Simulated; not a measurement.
Results of a calculation; reference values are marked as such.
All-electron atom: Re4+ in [Xe] 4f14 5d3.

Code: a radial shooting solver on a logarithmic mesh with Libxc functionals. Model: Dirac Kohn-Sham, PBEsol, spin-unpolarised, spherical densities, point nucleus; open shells are shared between the two j in proportion to 2j + 1.

Energy parts (hartree):
total: -16709.5272
kinetic: 18899.9793
electron-nucleus: -41696.8862
Hartree: 6414.0467
exchange-correlation: -326.6670

Orbitals (lengths in bohr, moments of r in powers of bohr; r(90%) holds 90 % of the orbital's charge):
orbital,occ.,eigenvalue (hartree),<r>,r(90%)
1s1/2,2,-2630.597,0.01804,0.0329
2s1/2,2,-457.1487,0.07559,0.118
2p1/2,2,-437.4865,0.06247,0.104
2p3/2,4,-384.6025,0.07055,0.115
3s1/2,2,-107.0876,0.1970,0.290
3p1/2,2,-98.31793,0.1870,0.281
3p3/2,4,-86.83420,0.2019,0.302
3d3/2,4,-72.11410,0.1765,0.275
3d5/2,6,-69.62080,0.1811,0.281
4s1/2,2,-23.63738,0.4405,0.633
4p1/2,2,-19.98128,0.4451,0.648
4p3/2,4,-17.29886,0.4786,0.696
4d3/2,4,-11.29926,0.4935,0.740
4d5/2,6,-10.80365,0.5049,0.756
5s1/2,2,-4.75254,1.029,1.47
5p1/2,2,-3.63378,1.120,1.62
4f5/2,6,-3.24723,0.5741,0.943
5p3/2,4,-3.21416,1.212,1.76
4f7/2,8,-3.15462,0.5827,0.958
5d3/2,1.2,-1.71163,1.573,2.35
5d5/2,1.8,-1.66578,1.611,2.41

The highest occupied level is 5d5/2 at -45.328 eV. The density falls to 0.001 e/bohr^3 at r = 3.18 bohr.

The run behind this needed 0.2 s on one thread of Intel Xeon Platinum 8488C. The host was shared, so the time is rough.
